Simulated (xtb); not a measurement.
H4Al2F4N2, singlet, geometry from GFN2-xTB (such geometries of metal compounds can be far from the true shape); GFN1-xTB (xtb 6.7.1).

Input for xtb:
```
$ xtb mol.xyz --gfn 1 --acc 0.1 --json

# file mol.xyz
12

Al     1.33960302    -0.03754370    -0.02290209
Al    -1.33960302     0.03754370     0.02290209
N      0.03897850     1.40301869    -0.02003304
H      0.04165688     2.00172129    -0.84482882
H      0.07019173     2.02423356     0.78734413
F      2.12685349    -0.03881342     1.41993496
F      2.07594863    -0.07897428    -1.49178681
N     -0.03897850    -1.40301869     0.02003304
H     -0.07019173    -2.02423356    -0.78734413
H     -0.04165688    -2.00172129     0.84482882
F     -2.07594863     0.07897428     1.49178681
F     -2.12685349     0.03881342    -1.41993496
```

Task: What does xtb print? Leave out banner, timings and long lists.

Result: 
```
   ID    Z sym.   atoms
    1   13 Al     1, 2
    2    7 N      3, 8
    3    1 H      4, 5, 9, 10
    4    9 F      6, 7, 11, 12

           -------------------------------------------------
          |                Calculation Setup                |
           -------------------------------------------------

           -------------------------------------------------
          |                 G F N 1 - x T B                 |
           -------------------------------------------------

          ...................................................
          :                      SETUP                      :
          :.................................................:
          :  # basis functions                  52          :
          :  # atomic orbitals                  50          :
          :  # shells                           26          :
          :  # electrons                        48          :
          :  # halogen bonds                     0          :
          :  max. iterations                   250          :
          :  Hamiltonian                  GFN1-xTB          :
          :  restarted?                      false          :
          :  GBSA solvation                  false          :
          :  PC potential                    false          :
          :  electronic temp.          300.0000000     K    :
          :  accuracy                    0.1000000          :
          :  -> integral cutoff          0.3500000E+02      :
          :  -> integral neglect         0.1000000E-08      :
          :  -> SCF convergence          0.1000000E-06 Eh   :
          :  -> wf. convergence          0.2000000E-05 e    :
          :  Broyden damping             0.4000000          :
          :  net charge                          0          :
          :  unpaired electrons                  0          :
          ...................................................

 iter      E             dE          RMSdq      gap      omega  full diag
   1    -32.1762882 -0.321763E+02  0.624E+00    4.57       0.0  T
   2    -32.2042825 -0.279943E-01  0.386E+00    5.04       1.0  T
   3    -32.2042609  0.216495E-04  0.385E-01    5.00       1.0  T
   4    -32.2043253 -0.644793E-04  0.421E-02    5.04       1.0  T
   5    -32.2043349 -0.954726E-05  0.107E-02    5.03       2.7  T
   6    -32.2043352 -0.360291E-06  0.138E-04    5.03     208.8  T
   7    -32.2043352 -0.395275E-10  0.645E-05    5.03     447.7  T
   8    -32.2043352 -0.561329E-12  0.131E-06    5.03   21996.2  T
   9    -32.2043352 -0.426326E-13  0.426E-09    5.03  100000.0  T

   *** convergence criteria satisfied after 9 iterations ***

         :::::::::::::::::::::::::::::::::::::::::::::::::::::
         ::                     SUMMARY                     ::
         :::::::::::::::::::::::::::::::::::::::::::::::::::::
         :: total energy             -32.091223904110 Eh    ::
         :: gradient norm              0.030475041538 Eh/a0 ::
         :: HOMO-LUMO gap              5.028477427787 eV    ::
         ::.................................................::
         :: SCC energy               -32.204335239751 Eh    ::
         :: -> electrostatic           0.133286255328 Eh    ::
         :: repulsion energy           0.117584784138 Eh    ::
         :: dispersion energy         -0.004473448497 Eh    ::
         :: halogen bond corr.         0.000000000000 Eh    ::
         :: add. restraining           0.000000000000 Eh    ::
         :: total charge              -0.000000000000 e     ::
         :::::::::::::::::::::::::::::::::::::::::::::::::::::

           -------------------------------------------------
          |                Property Printout                |
           -------------------------------------------------

    * Orbital Energies and Occupations

         #    Occupation            Energy/Eh            Energy/eV
      -------------------------------------------------------------
[...]
        18        2.0000           -0.5069005             -13.7935
        19        2.0000           -0.5027707             -13.6811
        20        2.0000           -0.5014197             -13.6443
        21        2.0000           -0.5002959             -13.6137
        22        2.0000           -0.4798974             -13.0587
        23        2.0000           -0.4615132             -12.5584
        24        2.0000           -0.4521662             -12.3041 (HOMO)
        25                         -0.2673731              -7.2756 (LUMO)
        26                         -0.2481775              -6.7533
        27                         -0.1486661              -4.0454
        28                         -0.1388682              -3.7788
        29                         -0.1371602              -3.7323
        30                         -0.1144711              -3.1149
        31                         -0.0679511              -1.8490
        32                         -0.0528456              -1.4380
        33                          0.0488148               1.3283
        34                          0.0692135               1.8834
        35                          0.0787699               2.1434
       ...                                ...                  ...
        50                          1.1618061              31.6144
      -------------------------------------------------------------
                  HL-Gap            0.1847931 Eh            5.0285 eV
             Fermi-level           -0.3597696 Eh           -9.7898 eV

  Mulliken/CM5 charges         n(s)   n(p)   n(d)
     1Al    0.72386  0.73614   0.761  1.064  0.451
     2Al    0.72386  0.73614   0.761  1.064  0.451
     3N    -0.47502 -0.90875   1.480  3.995  0.000
     4H     0.22989  0.42408   0.770  0.000  0.000
     5H     0.22989  0.42408   0.770  0.000  0.000
     6F    -0.35431 -0.33778   1.774  5.581  0.000
     7F    -0.35431 -0.33778   1.774  5.581  0.000
     8N    -0.47502 -0.90875   1.480  3.995  0.000
     9H     0.22989  0.42408   0.770  0.000  0.000
    10H     0.22989  0.42408   0.770  0.000  0.000
    11F    -0.35431 -0.33778   1.774  5.581  0.000
    12F    -0.35431 -0.33778   1.774  5.581  0.000

Wiberg/Mayer (AO) data.
largest (>0.10) Wiberg bond orders for each atom

 ---------------------------------------------------------------------------
     #   Z sym  total        # sym  WBO       # sym  WBO       # sym  WBO
 ---------------------------------------------------------------------------
     1  13 Al   3.546 --     6 F    1.030     7 F    1.030     3 N    0.629
                             8 N    0.629     2 Al   0.154
     2  13 Al   3.546 --    12 F    1.030    11 F    1.030     8 N    0.629
                             3 N    0.629     1 Al   0.154
     3   7 N    3.298 --     4 H    0.903     5 H    0.903     1 Al   0.629
                             2 Al   0.629
     4   1 H    0.948 --     3 N    0.903
     5   1 H    0.948 --     3 N    0.903
     6   9 F    1.139 --     1 Al   1.030
     7   9 F    1.139 --     1 Al   1.030
     8   7 N    3.298 --    10 H    0.903     9 H    0.903     2 Al   0.629
                             1 Al   0.629
     9   1 H    0.948 --     8 N    0.903
    10   1 H    0.948 --     8 N    0.903
    11   9 F    1.139 --     2 Al   1.030
    12   9 F    1.139 --     2 Al   1.030
 ---------------------------------------------------------------------------

Topologies differ in total number of bonds
Writing topology from bond orders to xtbtopo.mol

 dipole moment from electron density (au)
     X       Y       Z
  -0.0000  -0.0000   0.0000  total (Debye):    0.000

           -------------------------------------------------
          | TOTAL ENERGY              -32.091223904110 Eh   |
          | GRADIENT NORM               0.030475041538 Eh/α |
          | HOMO-LUMO GAP               5.028477427787 eV   |
           -------------------------------------------------

normal termination of xtb
```
